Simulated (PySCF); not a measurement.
# Spinor energies of Rn⁵⁷⁺ (radon, charge +57)

Start: [Ar] 3d10 4s1; 4s1/2 filled at m_j = +1/2. Calculated with PySCF 2.14 in an even-tempered Gaussian basis (16 s from 9.6 bohr⁻², ratio 2.8; 13 p from 12 bohr⁻², ratio 2.8; 8 d from 22 bohr⁻², ratio 2.8; 4 f from 48 bohr⁻², ratio 3): generalised Hartree-Fock with the X2C-1e Hamiltonian and a Gaussian nucleus; one run each with spin-orbit coupling (SO) switched off, then screened by Boettger's factors.

| spinor shell | electrons | ε, spin-free (eV) | ε, screened SO (eV) | weight of nominal j (screened SO) | rms radius, screened SO (bohr) |
| --- | --- | --- | --- | --- | --- |
| 1s1/2 | 2 | -102389.6 | -102341.4 | 1.000 | 0.0169 |
| 2s1/2 | 2 | -21519.6 | -21505.2 | 1.000 | 0.0681 |
| 2p1/2 | 2 | -18789.3 | -20806.9 | 1.000 | 0.0574 |
| 2p3/2 | 4 | -18789.3 | -18037.9 | 1.000 | 0.0661 |
| 3s1/2 | 2 | -7669.5 | -7665.6 | 1.000 | 0.172 |
| 3p1/2 | 2 | -6879.7 | -7361.5 | 1.000 | 0.163 |
| 3p3/2 | 4 | -6879.7 | -6696.7 | 1.000 | 0.179 |
| 3d3/2 | 4 | -6144.7 | -6228.3 | 1.000 | 0.155 |
| 3d5/2 | 6 | -6144.7 | -6087.8 | 1.000 | 0.159 |
| 4s1/2 | 1 | -3755.6 | -3754.7 | 1.000 | 0.351 |

```tsv
quantity	spin-free	screened SO
E (hartree)	-20882.94475	-20933.25697
M_J	1/2	1/2
⟨J²⟩	0.750	0.750
⟨L²⟩	0.000	0.123
⟨S²⟩	0.750	0.873
```

Each row is a mean over spinors that exchange with the open shell spreads, by up to 7.422 eV (3s1/2).

Breit and QED terms are absent; they matter most for the inner s and p1/2 levels.

Densities and radii are taken from the X2C orbitals without a picture-change correction, which distorts them close to the nucleus.

Without spin-orbit coupling the j labels of p, d and f shells carry no meaning; the spin-free column gives the mean over the occupied spinors of each nl shell.
